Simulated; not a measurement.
Effect of the nuclear size on the californium ion Cf2+, [Rn] 5f10. All-electron calculation, Dirac Kohn-Sham, exchange-only LDA, spin-unpolarised, spherical densities, finite nucleus; open shells are shared between the two j in proportion to 2j + 1; Fermi nuclear charge, rms radius 5.84 fm. Program: a radial shooting solver on a logarithmic mesh with Libxc functionals. The rms radius is varied about that value; shifts are against it.

rms radius (fm)  total energy shift (eV)  density at nucleus (e/bohr^3)  1s1/2 shift (meV)  2s1/2 shift (meV)  5p1/2 shift (meV)  6s1/2 shift (meV)  6p1/2 shift (meV)  5f7/2 shift (meV)  7s1/2 (empty) shift (meV)
4.7099                              -234                      1.179e+07             -88900             -16000              -25.0              -57.1              -4.26               3.23                      -7.76
5.3117                              -112                      1.089e+07             -42500              -7660              -12.0              -27.3              -2.04               1.55                      -3.71
5.8435                                 0                      1.023e+07              0.000              0.000              0.000              0.000              0.000              0.000                      0.000
6.2058                              78.4                      9.832e+06              29800               5360               8.43               19.1               1.43              -1.08                       2.60
6.8486                               221                      9.213e+06              84100              15100               23.9               53.9               4.06              -3.06                       7.32

Slopes of the eigenvalues against <r^2> in GHz/fm^2, as finite differences over the two radii next to the reference (eigenvalue slopes, not the field-shift constants of lines): 1s1/2 1700000, 2s1/2 306000, 5p1/2 480, 6s1/2 1090, 6p1/2 81.6, 5f7/2 -61.8, 7s1/2 (empty) 148.

Cost: 5 timed runs behind this took 0.22 to 0.24 s of wall time each (median 0.24 s), on one thread (processor not recorded).
